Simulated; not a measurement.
Problem. These are the eigenvalues of the occupied orbitals of an atom or ion with whole-number occupations (eV). Method: non-relativistic Kohn-Sham, LDA (Slater exchange, Perdew-Wang correlation), spin-polarised, spherical densities, point nucleus; computed with a radial shooting solver on a logarithmic mesh with Libxc functionals.

1s up: -148275.0
1s down: -148275.0
2s up: -26720.50
2s down: -26720.50
2p up: -26016.93
2p down: -26016.92
3s up: -7171.579
3s down: -7171.576
3p up: -6811.586
3p down: -6811.583
3d up: -6136.310
3d down: -6136.309
4s up: -2005.803
4s down: -2005.799
4p up: -1828.553
4p down: -1828.550
4d up: -1494.588
4d down: -1494.584
4f up: -1023.627
4f down: -1023.624
5s up: -479.9157
5s down: -479.9092
5p up: -402.6749
5p down: -402.6680
5d up: -262.2264
5d down: -262.2184
5f up: -83.1652
5f down: -83.1557
6s up: -71.8040
6s down: -71.7916
6p up: -46.7464
6p down: -46.7211
6d up: -8.8619
6d down: -8.7084
7s up: -4.2503

Which element is it, and in what charge state? The configuration may be excited. Open shells, if any, are filled with parallel spins first.

Solution. Z = 111, roentgenium, charge 0: Rg in [Rn] 5f14 6d10 7s1. The list shows which subshells hold electrons but not how many an open one holds; the 1s level, -5449 hartree, gives Z - s = 104.4 by -(Z - s)^2/2, which with screening narrows Z to a few neighbours, and the depths of the outer levels then fix element, charge and occupations together.

Timing: the calculation behind this took 0.3 s of wall time on one thread (processor not recorded).
